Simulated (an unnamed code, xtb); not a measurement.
## Two structures of CH4AlClSi

Structure I is a singlet given by its coordinates and structure II is `[Cl][Al]1[CH2][SiH2]1`, a singlet. Both are isolated molecules in the gas phase, relaxed with PBE0-D3(BJ)/def2-SVP.

I (Å):

```xyz
8

C     0.1853    0.8460   -1.3910
Al   -0.3506   -0.2013    1.9599
Cl    0.1189   -0.3663    4.0120
Si   -0.6844    1.4122    0.2191
H    -0.1600   -0.1239   -1.7747
H    -0.0461    1.6070   -2.1559
H    -2.1393    1.0243   -0.0268
H     1.2790    0.8226   -1.2753
```

Close contacts (Å): C1–Si4 1.92, Al2–Cl3 2.11, Al2–Si4 2.40, C1–H5 1.10, C1–H6 1.10, C1–H8 1.10, Si4–H7 1.53.

II (Å):

```csv
atom,x (Å),y (Å),z (Å)
C,-2.6691,-0.7553,-0.2713
Al,-3.6001,0.9103,-0.6090
Cl,-3.6136,2.5729,-1.8845
Si,-4.0956,-0.6229,1.0615
H,-1.6910,-0.5307,0.1985
H,-2.5701,-1.6718,-0.8714
H,-5.2077,-1.5868,0.7931
H,-3.7059,-0.6930,2.5036
```

Quicker runs give these differences E(II) − E(I): GFN2-xTB +0.287 eV; HF/STO-3G +0.588 eV (at GFN2-xTB geometries); r2SCAN-D4/def2-SVP −0.155 eV (at GFN2-xTB geometries).

Question: Which of the two would you expect CCSD(T)/def2-SVP + ΔMP2/def2-TZVPP electronic energies to favour?

Answer: Too close to call at this level: CCSD(T)/def2-SVP + ΔMP2/def2-TZVPP gives E(II) − E(I) = +0.037 eV.

Level by level:

| level | geometry | E(II) − E(I) (eV) | departure from the last row (eV) | job, with rough time for the two |
| --- | --- | --- | --- | --- |
| GFN2-xTB | GFN2-xTB | +0.287 | +0.251 | optimisation |
| HF/STO-3G | GFN2-xTB | +0.588 | +0.551 | single point, 1.8 s |
| r2SCAN-D4/def2-SVP | GFN2-xTB | −0.155 | −0.192 | single point, 11 s |
| PBE0-D3(BJ)/def2-SVP | PBE0-D3(BJ)/def2-SVP | −0.009 | −0.046 | optimisation, 3.9 min |
| HF/def2-SVP | PBE0-D3(BJ)/def2-SVP | −0.193 | −0.230 | part of the CCSD(T) run |
| MP2/def2-SVP | PBE0-D3(BJ)/def2-SVP | −0.122 | −0.159 | part of the CCSD(T) run |
| CCSD(T)/def2-SVP | PBE0-D3(BJ)/def2-SVP | +0.076 | +0.039 | single point |
| CCSD(T)/def2-SVP + ΔMP2/def2-TZVPP | PBE0-D3(BJ)/def2-SVP | +0.037 |  | single point, 32 s |

The largest departure from CCSD(T)/def2-SVP + ΔMP2/def2-TZVPP is that of HF/STO-3G, 0.551 eV. The last row adds to CCSD(T) the change of the MP2 difference between the two basis sets, here −0.039 eV.

With harmonic frequencies from PBE0-D3(BJ)/def2-SVP (ideal gas, rigid rotor, one conformer each, 298.15 K, 1 atm): on the last row, ΔE + ΔZPE = −0.050 eV. A mode under 50 cm⁻¹ makes harmonic enthalpies and free energies unreliable, so none is given.

The correlated steps freeze 16 core orbitals. Run with the unnamed code, xtb 6.7.1; the last row on 1 thread of AMD EPYC (Zen 3) on a shared host.

Wall times with 8 atoms in the input: unnamed code (12 runs), 0.77 s to 2.5 min each. They ran on one thread of AMD EPYC (Zen 3). The times give a sense of scale. The machines were shared, so the times are rough. The unnamed code was a development build.
